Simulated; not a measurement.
All-electron atom: Pa in [Rn] 5f2 6d1 7s2.

All-electron calculation, scalar-relativistic Kohn-Sham, LB94 model potential, spin-polarised, spherical densities, finite nucleus; open shells are filled with parallel spins first (spin-orbit coupling, left out, can overturn this in heavy ions); Fermi nuclear charge, rms radius 5.6995 fm. Program: a radial shooting solver on a logarithmic mesh with Libxc functionals.

Energy parts (eV):
part                   energy
kinetic             867417.74
electron-nucleus  -1871616.07
Hartree             276882.48
(The LB94 potential has no energy functional, so no total or exchange-correlation energy is given.)

Orbitals (lengths in bohr, moments of r in powers of bohr):
[
 {"orbital": "1s down", "occ.": "1", "eigenvalue (eV)": "-113237.8", "<1/r>": "120.4", "<r^2>": "0.0002693"},
 {"orbital": "1s up", "occ.": "1", "eigenvalue (eV)": "-113237.8", "<1/r>": "120.4", "<r^2>": "0.0002693"},
 {"orbital": "2s down", "occ.": "1", "eigenvalue (eV)": "-21109.95", "<1/r>": "28.37", "<r^2>": "0.004028"},
 {"orbital": "2s up", "occ.": "1", "eigenvalue (eV)": "-21109.95", "<1/r>": "28.37", "<r^2>": "0.004028"},
 {"orbital": "2p down", "occ.": "3", "eigenvalue (eV)": "-17620.39", "<1/r>": "23.86", "<r^2>": "0.003578"},
 {"orbital": "2p up", "occ.": "3", "eigenvalue (eV)": "-17620.39", "<1/r>": "23.86", "<r^2>": "0.003578"},
 {"orbital": "3s up", "occ.": "1", "eigenvalue (eV)": "-5320.062", "<1/r>": "10.46", "<r^2>": "0.02579"},
 {"orbital": "3s down", "occ.": "1", "eigenvalue (eV)": "-5320.018", "<1/r>": "10.46", "<r^2>": "0.02579"},
 {"orbital": "3p up", "occ.": "3", "eigenvalue (eV)": "-4348.306", "<1/r>": "9.194", "<r^2>": "0.02752"},
 {"orbital": "3p down", "occ.": "3", "eigenvalue (eV)": "-4348.252", "<1/r>": "9.195", "<r^2>": "0.02752"},
 {"orbital": "3d up", "occ.": "5", "eigenvalue (eV)": "-3486.856", "<1/r>": "8.546", "<r^2>": "0.02289"},
 {"orbital": "3d down", "occ.": "5", "eigenvalue (eV)": "-3486.817", "<1/r>": "8.546", "<r^2>": "0.02289"},
 {"orbital": "4s up", "occ.": "1", "eigenvalue (eV)": "-1349.215", "<1/r>": "4.550", "<r^2>": "0.1200"},
 {"orbital": "4s down", "occ.": "1", "eigenvalue (eV)": "-1349.061", "<1/r>": "4.549", "<r^2>": "0.1200"},
 {"orbital": "4p up", "occ.": "3", "eigenvalue (eV)": "-1032.734", "<1/r>": "4.015", "<r^2>": "0.1395"},
 {"orbital": "4p down", "occ.": "3", "eigenvalue (eV)": "-1032.620", "<1/r>": "4.015", "<r^2>": "0.1396"},
 {"orbital": "4d up", "occ.": "5", "eigenvalue (eV)": "-707.3743", "<1/r>": "3.632", "<r^2>": "0.1524"},
 {"orbital": "4d down", "occ.": "5", "eigenvalue (eV)": "-707.2805", "<1/r>": "3.631", "<r^2>": "0.1524"},
 {"orbital": "4f up", "occ.": "7", "eigenvalue (eV)": "-360.4827", "<1/r>": "3.295", "<r^2>": "0.1529"},
 {"orbital": "4f down", "occ.": "7", "eigenvalue (eV)": "-360.3822", "<1/r>": "3.294", "<r^2>": "0.1530"},
 {"orbital": "5s down", "occ.": "1", "eigenvalue (eV)": "-301.1232", "<1/r>": "2.059", "<r^2>": "0.5165"},
 {"orbital": "5s up", "occ.": "1", "eigenvalue (eV)": "-301.0399", "<1/r>": "2.058", "<r^2>": "0.5168"},
 {"orbital": "5p down", "occ.": "3", "eigenvalue (eV)": "-202.9512", "<1/r>": "1.773", "<r^2>": "0.6585"},
 {"orbital": "5p up", "occ.": "3", "eigenvalue (eV)": "-202.9510", "<1/r>": "1.772", "<r^2>": "0.6594"},
 {"orbital": "5d up", "occ.": "5", "eigenvalue (eV)": "-98.8898", "<1/r>": "1.461", "<r^2>": "0.9281"},
 {"orbital": "5d down", "occ.": "5", "eigenvalue (eV)": "-98.7377", "<1/r>": "1.464", "<r^2>": "0.9250"},
 {"orbital": "6s up", "occ.": "1", "eigenvalue (eV)": "-50.6923", "<1/r>": "0.8844", "<r^2>": "2.497"},
 {"orbital": "6s down", "occ.": "1", "eigenvalue (eV)": "-50.0955", "<1/r>": "0.8850", "<r^2>": "2.495"},
 {"orbital": "6p up", "occ.": "3", "eigenvalue (eV)": "-26.8169", "<1/r>": "0.7014", "<r^2>": "3.834"},
 {"orbital": "6p down", "occ.": "3", "eigenvalue (eV)": "-26.2200", "<1/r>": "0.7009", "<r^2>": "3.836"},
 {"orbital": "7s up", "occ.": "1", "eigenvalue (eV)": "-7.4626", "<1/r>": "0.3226", "<r^2>": "17.23"},
 {"orbital": "5f up", "occ.": "2", "eigenvalue (eV)": "-7.3139", "<1/r>": "0.8862", "<r^2>": "2.896"},
 {"orbital": "7s down", "occ.": "1", "eigenvalue (eV)": "-6.9094", "<1/r>": "0.3194", "<r^2>": "17.78"},
 {"orbital": "5f down", "occ.": "0", "eigenvalue (eV)": "-6.8392", "<1/r>": "0.8910", "<r^2>": "2.868"},
 {"orbital": "6d up", "occ.": "1", "eigenvalue (eV)": "-6.0204", "<1/r>": "0.4195", "<r^2>": "11.04"},
 {"orbital": "6d down", "occ.": "0", "eigenvalue (eV)": "-5.4635", "<1/r>": "0.4175", "<r^2>": "11.30"}
]

The highest occupied level is 6d up at -6.020 eV. The configuration is held as typed, so some empty levels lie below it. Summed over all electrons, <r^2> = 99.32 bohr^2, which gives a Langevin (diamagnetic) susceptibility term of -78.7 x 10^-6 cm^3/mol. The density falls to 0.001 e/bohr^3 at r = 5.26 bohr.

The calculation behind this took 3.7 s of wall time on one thread (processor not recorded).
